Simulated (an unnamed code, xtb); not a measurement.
System: SbF, net charge 0, triplet state. SMILES: [Sb][F]

Atoms: Sb1, F2. Bonds: Sb1-F2.

Optimised bond lengths (Å) and angles (degrees) at several levels: GFN-FF with xtb; HF/def2-TZVP with the unnamed code; SVWN5/def2-TZVP with the unnamed code; PBE/def2-TZVP with the unnamed code; r2SCAN/def2-TZVP with the unnamed code; B3LYP-D3(BJ)/def2-TZVP with the unnamed code; MP2/def2-TZVP with the unnamed code.

```
coordinate  GFN-FF  HF/def2-TZVP  SVWN5/def2-TZVP  PBE/def2-TZVP  r2SCAN/def2-TZVP  B3LYP-D3(BJ)/def2-TZVP  MP2/def2-TZVP
----------  ------  ------------  ---------------  -------------  ----------------  ----------------------  -------------
Sb1-F2       1.914         1.895            1.918          1.948             1.924                       …          1.927
```

Some entries are withheld; supply them.


- Sb1-F2, B3LYP-D3(BJ)/def2-TZVP: 1.937
